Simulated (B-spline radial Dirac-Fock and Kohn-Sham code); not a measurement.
## Binding energies of Bh³⁸⁺

System: Bh³⁸⁺ in the configuration 1s2 2s2 2p6 3s2 3p6 3d10 4s2 4p6 4d10 4f14 5s2 5p6 5d1 (predicted ground configuration); nuclear rms radius 5.9733 fm (A = 270).

Calculated with a radial atomic solver, using Dirac-Fock (average of configuration) total-energy differences with a finite nucleus, the Breit interaction including its frequency dependence, and self-energy and vacuum-polarisation corrections. Electron correlation is not included. Energies are counted from the vacuum level.

All terms are in eV, carry their sign (relaxation lowers the binding energy) and add up to the binding energy; ⟨r⟩ is the mean radius of the orbital in the initial state.

```csv
subshell,−ε (Koopmans),relaxation,Gaunt,retardation,self-energy,vacuum polarisation,binding energy,⟨r⟩ (bohr)
1s,171532.4,-103.08,-918.94,89.55,-655.06,210.11,?,0.011
2s,35345.0,-53.71,-123.55,10.41,-120.59,38.57,35096.1,0.044
2p1/2,34314.7,-61.01,-203.70,15.93,-22.04,8.05,34051.9,0.035
2p3/2,25916.5,-50.85,-116.06,30.23,-11.02,-1.03,25767.8,0.047
3s,10373.0,-24.63,-27.07,2.54,-28.18,9.29,10305.0,0.115
3p1/2,9894.1,-26.63,-43.14,2.68,-5.93,2.17,9823.3,0.107
3p3/2,7862.9,-21.53,-24.18,6.59,-3.18,-0.34,7820.2,0.129
3d3/2,7132.0,-25.53,-18.96,2.03,1.49,-0.38,7090.6,0.111
3d5/2,6767.2,-24.00,-13.66,2.20,0.63,-0.34,6732.0,0.117
4s,3804.6,-6.76,-7.53,0.76,-8.03,2.67,3785.7,0.247
4p1/2,3575.4,-7.11,-11.72,0.74,-1.56,0.61,3556.4,0.243
4p3/2,2991.7,-5.09,-6.18,1.84,-0.82,-0.12,2981.3,0.281
4d3/2,2635.5,-5.68,-4.23,0.43,0.47,-0.13,2626.4,0.273
4d5/2,2535.0,-5.15,-2.85,0.49,0.25,-0.12,2527.7,0.284
4f5/2,2073.6,-6.34,-1.14,0.01,0.49,-0.10,2066.6,0.262
4f7/2,2044.5,-6.03,-0.48,0.03,0.38,-0.10,2038.3,0.267
5s,1777.4,-0.91,-2.55,0.26,-2.62,0.87,1772.4,0.472
5p1/2,1666.5,-0.98,-3.74,0.23,-0.49,0.20,1661.7,0.477
5p3/2,1475.3,-0.66,-2.04,0.64,-0.25,-0.05,1472.9,0.535
5d,1302.9,-0.58,-1.06,0.18,0.12,-0.04,1301.5,0.564
```

Q: Which binding energy belongs in the row of 1s?

A: 170154.9 eV, the sum of the terms in that row (to rounding).

For the deepest level, K (1s), the Breit terms make up -0.487 % of the binding energy, QED -0.262 % and orbital relaxation -0.061 %.
